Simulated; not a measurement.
One start relaxed at several levels (unnamed code in def2-SVP; the program runs unrestricted): 1,3,5-trisilacyclohexane, multiplicity 3.

```xyz
18

C     -0.7172     1.3082    -1.0052
Si     1.0977     1.4582    -0.4103
C      1.7747    -0.2456    -0.1974
Si     0.7484    -1.3809     0.9808
C     -1.0497    -1.4621     0.3334
Si    -1.8260     0.2463     0.1287
H     -0.7238     0.8711    -2.0013
H     -1.1412     2.3321    -1.0933
H      1.8480     2.2302    -1.3449
H      1.1056     2.1722     0.9329
H      1.8792    -0.7721    -1.1615
H      2.7770    -0.2268     0.1786
H      1.3426    -2.7462     1.0042
H      0.7728    -0.8369     2.2949
H     -1.6456    -2.0426     1.0285
H     -1.0763    -1.9628    -0.6529
H     -1.9603     0.9078     1.4397
H     -3.2060     0.1497    -0.4549
```
Charge 0, spin multiplicity 3.

Bonds are judged by distance (1.2 times the sum of covalent radii, 1.32 for bridging hydrogen, 1.5 where pieces are held stiffly; atoms across a flat four-ring of two O, N, S or halogen bridges, and doubly bridged s-block atoms, are not joined).

The multiplicity alone is fixed; the levels may sit in different spatial states.

| level | first stationary point | lowering from it (kcal/mol) | final structure | point group | C–Si bonds (Å) | C–H bonds (Å) | Si–H bonds (Å) | lowest mode (cm⁻¹) | rough cost (core-s, shared machine) |
|---|---|---|---|---|---|---|---|---|---|
| PBE | minimum of the loosely bound pieces | 0.0 | complex of C3H11Si3 + H (closest contact H···H 3.0 Å), C1[SiH]C[SiH2]C[SiH2]1.[H] | Cs | 1.899 to 1.902 | 1.111 to 1.115 | 1.508 to 1.515 | 25 | 900 |
| r2SCAN | minimum of the loosely bound pieces | 0.0 | complex of C3H11Si3 + H (closest contact H···H 2.5 Å), C1[SiH]C[SiH2]C[SiH2]1.[H] | Cs | 1.887 to 1.891 | 1.104 to 1.109 | 1.497 to 1.502 | 57 | 2000 |
| PBE0 | very flat minimum (lowest mode 10 cm⁻¹; its symmetry is not resolved) | 0.0 | complex of C3H11Si3 + H (closest contact H···H 3.0 Å), C1[SiH]C[SiH2]C[SiH2]1.[H] | C1 | 1.886 to 1.890 | 1.103 to 1.107 | 1.498 to 1.502 | 10 | 2000 |

At the end point <S²> = 2.00. Which piece holds the spin is not read from the run. Distances between the pieces and their soft modes are only loosely converged.
PBE: At this level the state lies 91.2 kcal/mol above the end found at multiplicity 1.
r2SCAN: At this level the state lies 92.1 kcal/mol above the end found at multiplicity 1.
PBE0: At this level the state lies 92.4 kcal/mol above the end found at multiplicity 1.
